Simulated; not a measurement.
Nd11+, configuration [Kr] 4d9 5s2 5p2 (not the ground configuration).

All-electron calculation, scalar-relativistic Kohn-Sham, PBE, spin-polarised, spherical densities, finite nucleus; open shells are filled with parallel spins first (spin-orbit coupling, left out, can overturn this in heavy ions); Fermi nuclear charge, rms radius 4.9123 fm. Program: a radial shooting solver on a logarithmic mesh with Libxc functionals.

Energy parts (hartree):
part                       energy
total                  -9585.7420
kinetic                10204.5578
electron-nucleus      -22895.3414
Hartree                 3319.1812
exchange-correlation    -214.1396

Orbitals (lengths in bohr, moments of r in powers of bohr; r(max) is where P^2 peaks; r(90%) holds 90 % of the orbital's charge):
orbital,occ.,eigenvalue (hartree),<r>,r(90%),r(max)
1s up,1,-1602.829,0.02363,0.0426,0.01510
1s down,1,-1602.819,0.02363,0.0426,0.01510
2s up,1,-266.0327,0.1010,0.156,0.08550
2s down,1,-266.0077,0.1010,0.156,0.08550
2p up,3,-238.6761,0.08881,0.145,0.06893
2p down,3,-238.6523,0.08881,0.145,0.06893
3s up,1,-64.08104,0.2662,0.390,0.2437
3s down,1,-64.06412,0.2661,0.390,0.2437
3p up,3,-55.45347,0.2643,0.396,0.2387
3p down,3,-55.43416,0.2643,0.395,0.2387
3d up,5,-43.48923,0.2415,0.377,0.1961
3d down,5,-43.46405,0.2415,0.377,0.1961
4s up,1,-18.82119,0.5952,0.851,0.5599
4s down,1,-18.75099,0.5951,0.851,0.5600
4p up,3,-15.92341,0.6248,0.903,0.5820
4p down,3,-15.85280,0.6245,0.902,0.5821
4d up,5,-11.78854,0.6671,0.990,0.6026
4d down,4,-11.71521,0.6661,0.987,0.6027
5s up,1,-7.55040,1.224,1.71,1.181
5s down,1,-7.42067,1.224,1.72,1.177
5p up,2,-6.58126,1.316,1.85,1.268
5p down,0,-6.45148,1.320,1.86,1.266

The highest occupied level is 5p up at -179.09 eV. The density falls to 0.001 e/bohr^3 at r = 2.51 bohr. Summed over all electrons, <r^2> = 16.66 bohr^2, which gives a Langevin (diamagnetic) susceptibility term of -13.2 x 10^-6 cm^3/mol. The electron density at the nucleus is 4.727e+05 e/bohr^3 (large components only). The spin density at the nucleus is -4.558 e/bohr^3 (1s -1.671, 2s -1.568, 3s 0.380, 4s 0.641, 5s -2.340).

The run behind this took 0.31 s of wall time on one thread (processor not recorded).
